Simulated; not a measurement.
System: GeS, charge 0, singlet. GeS (sulfanylidenegermanium, SMILES [S]=[Ge]).
B3LYP-D3(BJ)/def2-TZVP minimum from the program:
```xyz
2

Ge     0.0000     0.0000    -0.6762
S      0.0000     0.0000     1.3523
```

Total energies in def2-TZVPP, 10 correlated electrons, 19 frozen orbitals. UHF or UKS for unpaired electrons; spin-orbit terms are left out. Cores are frozen in correlated methods (noble-gas shells, and filled d and f shells in the p block). No relativity. The T1 diagnostic of GeS ([S]=[Ge], singlet) reaches 0.029 in the sets run.

```tsv
method	program	energy (Eh)	minus CCSDT(Q) (mEh)
HF	unnamed code	-2472.94229	294.96
MP2	unnamed code	-2473.19815	39.09
CCSD	unnamed code	-2473.21714	20.11
CCSD(T)	unnamed code	-2473.23483	2.41
CCSDT(Q)	unnamed code	-2473.23725	0.00
```

Rough core times of the program's runs on a shared machine: CCSD(T) under 20 s, CCSDT(Q) 70 s.
